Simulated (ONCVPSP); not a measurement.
Ra: ONCV pseudisation with PBE, scalar-relativistic reference atom.

The input file (ONCVPSP 4.0.1):

```
# ATOM AND REFERENCE CONFIGURATION
# atsym  z   nc   nv     iexc    psfile
  Ra 88.00   13    3        4      upf
#
#   n    l    f
    1    0    2.00
    2    0    2.00
    2    1    6.00
    3    0    2.00
    3    1    6.00
    3    2   10.00
    4    0    2.00
    4    1    6.00
    4    2   10.00
    4    3   14.00
    5    0    2.00
    5    1    6.00
    5    2   10.00
    6    0    2.00
    6    1    6.00
    7    0    2.00
#
# PSEUDOPOTENTIAL AND OPTIMIZATION
# lmax
    3
#
#   l,   rc,      ep,       ncon, nbas, qcut
    0    3.25    0.00    4    8    3.00
    1    2.30    0.00    4    7    3.20
    2    3.10    0.41    4    7    3.10
    3    3.40    0.40    3    6    3.70
#
# LOCAL POTENTIAL
# lloc, lpopt,  rc(5),   dvloc0
    4    5    1.55    0.00
#
# VANDERBILT-KLEINMAN-BYLANDER PROJECTORs
# l, nproj, debl
    0    3    2.80
    1    2    2.80
    2    1    3.00
    3    2    0.40
#
# MODEL CORE CHARGE
# icmod, fcfact, rcfact
    2    0.70    0.90
#
# LOG DERIVATIVE ANALYSIS
# epsh1, epsh2, depsh
   -3.00    5.00    0.02
#
# OUTPUT GRID
# rlmax, drl
    6.00    0.01
#
# TEST CONFIGURATIONS
# ncnf
    4
# nvcnf
#   n    l    f
    3
    6    0    2.00
    6    1    6.00
    7    0    1.00
#
    3
    6    0    2.00
    6    1    6.00
    7    0    0.00
#
    3
    6    0    2.00
    6    1    6.00
    7    0    1.50
#
    4
    6    0    2.00
    6    1    6.00
    7    0    1.50
    6    2    0.50
#
```

Command:

```bash
oncvpsp.x < Ra.dat > Ra.out
```

Resulting log (shortened: citation, most of the input echo, consistency checks and plot data are left out):

```
[... start of the log left out ...]
     half-point radius = 25.6272

Calculating optimized projector #   1

 for l=   2

    Fraction of norm inside rc  0.085059
    Optimizing pswf for qcut=   3.11 a_B^-1,  ecut=   4.83 Ha
    Residual kinetic energy error=  2.69D-06 Ha

    Energy error per electron        Cutoff
         Ha          eV             Ha
         0.01000     0.27211        1.58
         0.00100     0.02721        2.70
         0.00010     0.00272        3.58
         0.00001     0.00027        4.37

   Wellstate for l =  3  n =  6
     eigenvalue =   0.4000
     asymptotic potential =   0.9000
     half-point radius =  6.4959

   Wellstate for l =  3  n =  7
     eigenvalue =   0.8000
     asymptotic potential =   1.3000
     half-point radius =  7.1683

Calculating optimized projector #   1

 for l=   3

    Fraction of norm inside rc  0.265114
    Optimizing pswf for qcut=   3.70 a_B^-1,  ecut=   6.85 Ha
    Residual kinetic energy error=  4.07D-03 Ha
 ERROR pspot:  first pseudo wave function has node,          program will stop
 ERROR pspot: try changing psp parameters for this l
```

The run stopped because the optimised pseudo-wave of the first projector has a node, so the radial equation cannot be inverted for a potential.

The run took about 1.9 s on one core of a shared server CPU.
